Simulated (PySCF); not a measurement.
## The 4-electron isoelectronic series, spin-free X2C

Calculated with PySCF 2.14 from differences of total energies of unrestricted determinants, without spin-orbit coupling. Each ion has its own even-tempered basis scaled to its charge (18s8p5d5f4g for the first); frozen: nothing. Ionisation energies in eV, correlation energies of the ion in mhartree.

| ion | configuration | UHF | LDA | PBE | PBE0 | r2SCAN | MP2 (all electrons) | E_corr MP2 | NIST (with spin-orbit, Breit and QED) |
| --- | --- | --- | --- | --- | --- | --- | --- | --- | --- |
| Bk⁹³⁺ | [He] 2s2 (1S) | 37027.9 | 37009.0 | 37044.2 | 37040.5 | 37025.7 | 37031.5 | -251.8 | 37000 ± 400 (t) |
| Cf⁹⁴⁺ | [He] 2s2 (1S) | 38007.2 | 37987.8 | 38024.1 | 38020.2 | 38005.2 | 38010.8 | -252.9 | 37900 ± 400 (t) |
| Es⁹⁵⁺ | [He] 2s2 (1S) | 39009.4 | 38989.4 | 39026.8 | 39022.7 | 39007.5 | 39012.9 | -254.2 | 38900 ± 400 (t) |
| Fm⁹⁶⁺ | [He] 2s2 (1S) | 40033.7 | 40013.3 | 40051.7 | 40047.5 | 40032.1 | 40037.3 | -255.6 | 40000 ± 400 (t) |
| Md⁹⁷⁺ | [He] 2s2 (1S) | 41082.1 | 41061.1 | 41100.7 | 41096.4 | 41080.6 | 41085.6 | -257.5 | 41000 ± 400 (t) |
| No⁹⁸⁺ | [He] 2s2 (1S) | 42154.7 | 42133.2 | 42174.0 | 42169.5 | 42153.4 | 42158.1 | -259.3 | 42100 ± 500 (t) |
| Lr⁹⁹⁺ | [He] 2s2 (1S) | 43252.0 | 43229.9 | 43272.0 | 43267.3 | 43251.0 | 43255.4 | -261.4 | 43200 ± 500 (t) |

Each ion has its own basis, which adds noise of up to about 0.1 % along the series.

NIST values marked (s) are semi-empirical, (t) theoretical. Open shells are high-spin determinants of the terms that Hund's rules give.

MP2 underrates the 2s², 2p² near-degeneracy of four-electron ions.

At high Z the X2C-1e correlation energies are inflated by the missing two-electron picture change in the 1s pairs.
